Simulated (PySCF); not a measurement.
## What moves σ(Si)?

GIAO PBE0/pcSseg-1 on GFN2-xTB geometries (PySCF 2.14.0 with density-fitted response routines, gas phase, non-relativistic):

```csv
SMILES,Hirshfeld charge (e) of Si,σ(Si) (ppm)
OCc1ncnnc1O[SiH3],0.389,384.9
Cc1ncnnc1CO[SiH3],0.378,386.9
O=Cc1ncnnc1O[SiH3],0.395,384.3
Cc1ncnnc1OC[SiH3],0.265,439.9
Cc1ncnnc1S[SiH3],0.276,426.8
Cc1ncnnc1O[SiH3],0.383,386.7
CCc1ncnnc1O[SiH3],0.382,387.0
C[SiH2]Oc1nncnc1C,0.408,361.7
COc1ncnnc1O[SiH3],0.384,387.0
c1nnc2c(n1)C[SiH2]O2,0.449,350.8
Cc1ncnnc1O[SiH2]N,0.429,372.5
```

Task: Fit σ(Si) as a line in the Hirshfeld charge of Si. How well does it hold?

Result: σ = 553.6 − 440.1 x, with x in e; correlation -0.98, rms deviation 5.3 ppm, largest 12.3 ppm at `C[SiH2]Oc1nncnc1C`. A charge says how many electrons sit at the atom, not how easily they circulate, so such a line holds only within like compounds.

Task: A further member, `[SiH3]Oc1cncnn1`, has x = 0.386. What does the line predict, and what does the calculation give?

Result: The line gives 383.7 ppm; the calculation 385.3 ppm, a difference of 1.6 ppm, within the usual scatter of the fit.

Cost: 12 timed runs behind this (PBE0/pcSseg-1 NMR shielding; inputs of 13 to 19 atoms) took 45 s to 2.4 min of wall time each (median 78 s), on one thread of various AMD EPYC, Arm Neoverse and Intel Xeon processors. The hosts were shared with other jobs.
